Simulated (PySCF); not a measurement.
Correlation energy of Th⁸⁸⁺ (thorium, charge +88)

1s2, closed-shell 1S. All numbers are calculated (PySCF 2.14, no relativity, point nucleus, in an even-tempered Gaussian basis (13 s from 320 bohr⁻², ratio 2.5; 6 p from 480 bohr⁻², ratio 2.7; 3 d from 1400 bohr⁻², ratio 2.7; 3 f from 2200 bohr⁻², ratio 2.7)). Frozen: nothing; 2 electrons correlated; the 9 highest virtual orbitals of each spin left out.

With two correlated electrons CCSD is exact within the correlated space (frozen core and kept virtual orbitals).

| level | correlation energy (mhartree) |
| --- | --- |
| CCSD | -45.30 |

Diagnostics: T1 = 2.6e-07, D1 = 0.0000, largest double amplitude 0.000.

A non-relativistic calculation at this Z misses sizeable relativistic shifts.

Cost of the coupled-cluster step: roughly 0.5 core-seconds, for 2 correlated electrons.

At this charge a non-relativistic calculation is a model, useful for the Z dependence of the correlation energy.
